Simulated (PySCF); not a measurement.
## Two-component Hartree-Fock for Lr(79+) (lawrencium, charge +79)

Start: [Ar] 3d6; 3d3/2 filled at m_j = -3/2, -1/2, +1/2, +3/2; 3d5/2 filled at m_j = +3/2, +5/2. Calculated with PySCF 2.14 in an even-tempered Gaussian basis (15 s from 32 bohr⁻², ratio 2.8; 13 p from 42 bohr⁻², ratio 2.8; 8 d from 42 bohr⁻², ratio 2.8; 3 f from 140 bohr⁻², ratio 3): generalised Hartree-Fock with the X2C-1e Hamiltonian and a Gaussian nucleus; one run each with spin-orbit coupling (SO) switched off, then screened by Boettger's factors.

| spinor shell | electrons | ε, spin-free (eV) | ε, screened SO (eV) | weight of nominal j (screened SO) | rms radius, screened SO (bohr) |
| --- | --- | --- | --- | --- | --- |
| 1s1/2 | 2 | -160544.9 | -160370.5 | 1.000 | 0.0127 |
| 2s1/2 | 2 | -36639.0 | -36578.0 | 1.000 | 0.0514 |
| 2p1/2 | 2 | -30444.8 | -35654.0 | 1.000 | 0.0426 |
| 2p3/2 | 4 | -30444.8 | -28757.1 | 1.000 | 0.0534 |
| 3s1/2 | 2 | -13771.8 | -13753.1 | 1.000 | 0.129 |
| 3p1/2 | 2 | -12022.3 | -13377.4 | 1.000 | 0.121 |
| 3p3/2 | 4 | -12022.3 | -11564.1 | 1.000 | 0.142 |
| 3d3/2 | 4 | -10885.3 | -11074.0 | 0.999 | 0.120 |
| 3d5/2 | 2 | -10885.3 | -10731.4 | 0.999 | 0.124 |

```json
{"quantity": "E (hartree)", "spin-free": "-30369.48413", "screened SO": "-30570.85648"}
{"quantity": "M_J", "spin-free": "4", "screened SO": "4"}
{"quantity": "⟨J²⟩", "spin-free": "20.000", "screened SO": "20.001"}
{"quantity": "⟨L²⟩", "spin-free": "6.000", "screened SO": "14.240"}
{"quantity": "⟨S²⟩", "spin-free": "6.000", "screened SO": "2.805"}
```

Each row is a mean over spinors that exchange with the open shell spreads, by up to 55.694 eV (3p3/2).

Breit and QED terms are absent; they matter most for the inner s and p1/2 levels.

Densities and radii are taken from the X2C orbitals without a picture-change correction, which distorts them close to the nucleus.

Without spin-orbit coupling the j labels of p, d and f shells carry no meaning; the spin-free column gives the mean over the occupied spinors of each nl shell.

Time and hardware: of two timed runs behind this, the shorter needed 7.1 s of wall time and the longer 15 s, on one thread of Arm Neoverse V1. The hosts were shared with other jobs. Work shared with other runs, such as the integrals, isn't counted.
